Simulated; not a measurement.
Values are calculated unless marked as measured or tabulated.
The thorium ion Th4+, 86 electrons, occupied as [Xe] 4f14 5d10 6s1 6p6 5f1 (not the ground configuration). Code: a radial shooting solver on a logarithmic mesh with Libxc functionals. Model: Dirac Kohn-Sham, PBE, spin-unpolarised, spherical densities, finite nucleus; open shells fill j = l - 1/2 first; Fermi nuclear charge, rms radius 5.7848 fm.

Unscreened Slater integrals over Kohn-Sham orbitals (hartree). Large and small components are both included. Empty in this configuration: 5f7/2.

\begin{tabular}{lr}
integral & value \\ \hline
F0(5f5/2,5f5/2) & 0.62207 \\
F2(5f5/2,5f5/2) & 0.31073 \\
F4(5f5/2,5f5/2) & 0.20196 \\
F0(5f5/2,6p3/2) & 0.52820 \\
F2(5f5/2,6p3/2) & 0.24772 \\
G2(5f5/2,6p3/2) & 0.17559 \\
G4(5f5/2,6p3/2) & 0.12919 \\
F0(5f5/2,6p1/2) & 0.56647 \\
G2(5f5/2,6p1/2) & 0.21819 \\
F0(5f5/2,6s1/2) & 0.60077 \\
G3(5f5/2,6s1/2) & 0.20695 \\
F0(5f5/2,5f7/2) & 0.61630 \\
F2(5f5/2,5f7/2) & 0.30780 \\
F4(5f5/2,5f7/2) & 0.20000 \\
G2(5f5/2,5f7/2) & 0.30754 \\
G4(5f5/2,5f7/2) & 0.19986 \\
G6(5f5/2,5f7/2) & 0.14620 \\
F0(6p3/2,6p3/2) & 0.48098 \\
F2(6p3/2,6p3/2) & 0.26554 \\
F0(6p3/2,6p1/2) & 0.50469 \\
G2(6p3/2,6p1/2) & 0.26539 \\
F0(6p3/2,6s1/2) & 0.52413 \\
G1(6p3/2,6s1/2) & 0.31824 \\
F0(6p3/2,5f7/2) & 0.52513 \\
F2(6p3/2,5f7/2) & 0.24869 \\
G2(6p3/2,5f7/2) & 0.17967 \\
G4(6p3/2,5f7/2) & 0.13167 \\
F0(6p1/2,6p1/2) & 0.53440 \\
F0(6p1/2,6s1/2) & 0.55934 \\
G1(6p1/2,6s1/2) & 0.38538 \\
F0(6p1/2,5f7/2) & 0.56259 \\
G4(6p1/2,5f7/2) & 0.15879 \\
F0(6s1/2,6s1/2) & 0.58954 \\
F0(6s1/2,5f7/2) & 0.59605 \\
G3(6s1/2,5f7/2) & 0.20823 \\
F0(5f7/2,5f7/2) & 0.61071 \\
F2(5f7/2,5f7/2) & 0.30509 \\
F4(5f7/2,5f7/2) & 0.19823 \\
F6(5f7/2,5f7/2) & 0.14499 \\
\end{tabular}

Timing: the run behind this took 0.2 s on one thread (processor not recorded).
